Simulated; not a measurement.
One change: `BC1CC1` becomes `N#CC1CC1`.

PBE0-D4/def2-TZVP geometries, multiplicity 1.

```tsv
property	`BC1CC1`
HOMO–LUMO gap (PBE0/def2-TZVPP) / eV	7.29
size of the dipole moment (B3LYP/def2-TZVPP) / D	1.29
HOMO–LUMO gap (B3LYP/def2-TZVPP) / eV	6.85
LUMO energy (PBE/def2-TZVPP) / eV	-2.07
size of the dipole moment (PBE/def2-TZVPP) / D	1.41
HOMO energy (ωB97M-V/def2-TZVPP) / eV	-10.68
```

Problem. Give the same properties after the change, and the shifts. (Best estimate.)

Solution. The program gave:
```csv
property,`N#CC1CC1`,shift
HOMO–LUMO gap (PBE0/def2-TZVPP) / eV,9.03,1.74
size of the dipole moment (B3LYP/def2-TZVPP) / D,4.36,3.07
HOMO–LUMO gap (B3LYP/def2-TZVPP) / eV,8.49,1.64
LUMO energy (PBE/def2-TZVPP) / eV,-0.52,1.55
size of the dipole moment (PBE/def2-TZVPP) / D,4.29,2.88
HOMO energy (ωB97M-V/def2-TZVPP) / eV,-10.77,-0.09
```

With PBE0 the HOMO falls by 0.16 eV and the LUMO rises by 1.57 eV, so the gap widens by about 1.73 eV. PBE moves the HOMO by -0.19 eV and ωB97M-V by -0.09 eV. The zero-point energy changes by -30.2 kJ/mol with -3 modes. Dipoles are sizes alone; their direction can turn.

B3LYP here is the variant with VWN-RPA as its local correlation; programs differ in this.

Positive LUMOs are unbound, so they and the gaps depend on the basis.

Wall times of runs on species here (10 to 11 atoms): PBE0-D4/def2-TZVPP single point (2 runs), 1.5 to 3.2 s each; B97M-V/def2-TZVPP single point (2 runs), 5.5 to 12 s each; PBE0-D4/def2-TZVP relaxation (2 runs), 11 to 23 s each; PBE0-D4/def2-TZVP vibrational analysis (2 runs), 76 s to 2.6 min each. They ran on 2 to 4 threads of Arm Neoverse V1 or Arm Neoverse V2. The hosts were shared, and the program was a development build.
